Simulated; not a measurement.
Species: Lr43+. Configuration: [Kr] 4d10 4f14. Method: scalar-relativistic Kohn-Sham, PBE, spin-unpolarised, spherical densities, point nucleus; computed with a radial shooting solver on a logarithmic mesh with Libxc functionals.

Unscreened Slater integrals over Kohn-Sham orbitals (eV).

\begin{tabular}{lr}
integral & value \\ \hline
F0(4f,4f) & 89.067 \\
F2(4f,4f) & 47.113 \\
F4(4f,4f) & 30.725 \\
F6(4f,4f) & 22.473 \\
F0(4f,4d) & 85.387 \\
F2(4f,4d) & 42.568 \\
F4(4f,4d) & 27.638 \\
G1(4f,4d) & 44.567 \\
G3(4f,4d) & 30.425 \\
G5(4f,4d) & 22.255 \\
F0(4f,4p) & 86.332 \\
F2(4f,4p) & 43.689 \\
G2(4f,4p) & 35.500 \\
G4(4f,4p) & 25.806 \\
F0(4f,4s) & 90.488 \\
G3(4f,4s) & 33.113 \\
F0(4d,4d) & 83.466 \\
F2(4d,4d) & 42.568 \\
F4(4d,4d) & 28.882 \\
F0(4d,4p) & 84.236 \\
F2(4d,4p) & 43.193 \\
G1(4d,4p) & 54.211 \\
G3(4d,4p) & 34.499 \\
F0(4d,4s) & 87.738 \\
G2(4d,4s) & 43.300 \\
F0(4p,4p) & 85.230 \\
F2(4p,4p) & 44.365 \\
F0(4p,4s) & 88.789 \\
G1(4p,4s) & 58.458 \\
F0(4s,4s) & 93.051 \\
\end{tabular}

Cost: the run behind this needed 0.12 s of wall time on one thread (processor not recorded).
